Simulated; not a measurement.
Values are calculated unless marked as measured or tabulated.
Task: All-electron atom: Bh14+ in [Xe] 4f14 5d10 5f7 6s1 6p6 6f1 (not the ground configuration). Level of theory: Dirac Kohn-Sham, PBEsol, spin-unpolarised, spherical densities, finite nucleus; open shells fill j = l - 1/2 first; Fermi nuclear charge, rms radius 5.97 fm (estimated from 0.836 A^(1/3) + 0.57 fm) (a radial shooting solver on a logarithmic mesh with Libxc functionals). Some entries of the table are withheld. Estimate them.

| orbital | occ. | eigenvalue (hartree) | <r^2> (bohr^2) | <1/r> (bohr^-1) |
|---|---|---|---|---|
| 1s1/2 | 2 | -6228.728 | 0.0001653 | 166.1 |
| 2s1/2 | 2 | -1246.652 | 0.002368 | 43.77 |
| 2p1/2 | 2 | -1212.181 | 0.001555 | 44.10 |
| 2p3/2 | 4 | -904.0360 | 0.002705 | 27.21 |
| 3s1/2 | 2 | -337.6018 | 0.01552 | 15.53 |
| 3p1/2 | 2 | -321.0163 | 0.01364 | 15.52 |
| 3p3/2 | 4 | -247.2959 | 0.01962 | 11.02 |
| 3d3/2 | 4 | -221.2561 | 0.01443 | 10.92 |
| 3d5/2 | 6 | -207.9467 | 0.01597 | 10.19 |
| 4s1/2 | 2 | -101.5213 | (1) | 6.643 |
| 4p1/2 | 2 | -93.55596 | 0.06827 | (2) |
| 4p3/2 | 4 | -72.89870 | 0.09279 | (3) |
| 4d3/2 | 4 | -60.42844 | 0.08881 | 4.852 |
| 4d5/2 | 6 | -56.93078 | 0.09595 | 4.591 |
| 4f5/2 | 6 | -40.54075 | 0.08355 | 4.372 |
| 4f7/2 | 8 | -39.52948 | 0.08671 | 4.275 |
| 5s1/2 | 2 | -32.86236 | 0.2725 | 3.076 |
| 5p1/2 | 2 | -29.38294 | 0.2843 | 2.975 |
| 5p3/2 | 4 | -23.53620 | 0.3791 | 2.393 |
| 5d3/2 | 4 | -18.38757 | 0.4275 | (4) |
| 5d5/2 | 6 | -17.50137 | 0.4594 | (5) |
| 6s1/2 | 1 | -12.78798 | 1.009 | 1.478 |
| 6p1/2 | 2 | -11.43758 | 1.111 | 1.398 |
| 5f5/2 | 6 | -11.38668 | (6) | 1.789 |
| 5f7/2 | 1 | -11.19066 | (7) | 1.754 |
| 6p3/2 | 4 | -9.83456 | 1.438 | 1.176 |
| 6d3/2 | 0 | (8) | 1.787 | 1.045 |
| 6d5/2 | 0 | (9) | 1.893 | 1.011 |
| 7s1/2 | 0 | -6.66184 | 3.104 | 0.8200 |
| 6f5/2 | 1 | (10) | 2.780 | 0.8336 |
| 6f7/2 | 0 | (11) | 2.838 | 0.8244 |

Result: 
(1) 4s1/2 <r^2> (bohr^2): 0.06999
(2) 4p1/2 <1/r> (bohr^-1): 6.555
(3) 4p3/2 <1/r> (bohr^-1): 5.019
(4) 5d3/2 <1/r> (bohr^-1): 2.204
(5) 5d5/2 <1/r> (bohr^-1): 2.103
(6) 5f5/2 <r^2> (bohr^2): 0.5959
(7) 5f7/2 <r^2> (bohr^2): 0.6155
(8) 6d3/2 eigenvalue (hartree): -7.93586
(9) 6d5/2 eigenvalue (hartree): -7.70460
(10) 6f5/2 eigenvalue (hartree): -5.60741
(11) 6f7/2 eigenvalue (hartree): -5.55676

Cost: the calculation behind this needed 0.28 s of wall time on one thread (processor not recorded).
